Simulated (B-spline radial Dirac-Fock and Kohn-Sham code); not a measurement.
**Pu 4f5/2: cross section and angular parameters**

System: neutral plutonium in the configuration 1s2 2s2 2p6 3s2 3p6 3d10 4s2 4p6 4d10 4f14 5s2 5p6 5d10 5f6 6s2 6p6 7s2; threshold 436.0 eV (tabulated edge). The computed values come from a radial finite-basis atomic code: Dirac-Hartree-Slater photoionisation with a Latter tail; cross sections with all multipoles, angular parameters from the dipole term and its interference with E2.

```
hν (eV)  σ (kb)      β       γ      δ
    579    1530  0.507  -0.011  0.001
    837    1180  0.470  -0.046  0.008
   1310     450  0.819  -0.020  0.038
   1470     335  0.886   0.007  0.047
   2000     142  1.012   0.128  0.075
   2140     116  1.030   0.165  0.081
   2370    85.2  1.052   0.226  0.092
   2430    78.9  1.056   0.242  0.094
 2984.4    41.2  1.076   0.390  0.117
   5650    4.52  1.010   0.987  0.216
   6000    3.62  0.997   1.049  0.229
   6650       ?      ?       ?      ?
   6810    2.26  0.966   1.183  0.257
   8760   0.856  0.895   1.448  0.322
 9251.7   0.690  0.879   1.505  0.339
```

Question: Give the values at 6650 eV.

Answer: σ = 2.47 kb, β = 0.972, γ = 1.158, δ = 0.251.
